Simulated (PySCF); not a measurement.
NMR data simulated for an unnamed compound:

¹H NMR (400 MHz, computed): δ 5.86 (m, 1H), 4.47 (m, 1H), 4.33 (m, 1H), 3.99 (m, 1H), 1.82 (m, 1H), 1.19 (d, 3H), 1.14 (m, 2H), 1.12 (d, 3H).

¹³C{¹H} NMR (computed): δ 105.6 (CH), 84.0 (C), 70.6 (CH), 28.1 (CH3), 26.7 (CH3).

[PySCF 2.14.0 with density-fitted response routines: shieldings: GIAO PBE0/pcSseg-1; geometry: GFN2-xTB; in vacuum; no relativistic terms; a single conformation; fast rotation and ring inversion assumed for equivalent nuclei]

Shifts are taken against calculated references (same method and geometry level): ¹H and ¹³C vs TMS.

Which of these does the molecule contain: a Si–H bond, a C≡C triple bond, an S-methyl group, a vinyl group CH=CH2, a Si–CH3 group, a (CH3)2CH unit?

## Answers


- A Si–H bond: yes (δH 4.47 (m), 4.33 (m)).
- A C≡C triple bond: yes (δC 105.6, 84.0; δH 1.82 (m)).
- An S-methyl group: no.
- A vinyl group CH=CH2: no.
- A Si–CH3 group: no.
- A (CH3)2CH unit: yes (δC 28.1, 70.6, 26.7; δH 1.12 (d), 3.99 (m), 1.19 (d)).

The data belong to SMILES C#C[SiH2][Si@@H](P)OC(C)C, C₅H₁₃OPSi₂; they needn't prove each group on their own.

Carbon signals by region: 1 in the sp2 and nitrile region (100–160 ppm), 2 at 50–100 ppm, 2 below 50 ppm.

Splittings by ³¹P in the carbon and heteronuclear signals aren't shown, as no couplings were computed. Shifts are as computed. Against solution values, carbons near 30 ppm lie about +3 ppm off and those near 130 ppm about +5 ppm. Of 1211 compounds with measured shifts, 218 miss one by over three times the rms of a fit or turn the order of signals round; such compounds aren't used in these exercises. Multiplicities follow the n + 1 count of equivalent neighbours, as no J values were calculated; m marks all less simple cases, F and P coupling included.

The PBE0/pcSseg-1 NMR shielding run behind this (22 atoms in its input) took 2.7 min of wall time on one thread of Intel Xeon at 2.5 GHz, with a peak memory of 1.1 GiB. The host was shared with other jobs, which can slow a run.
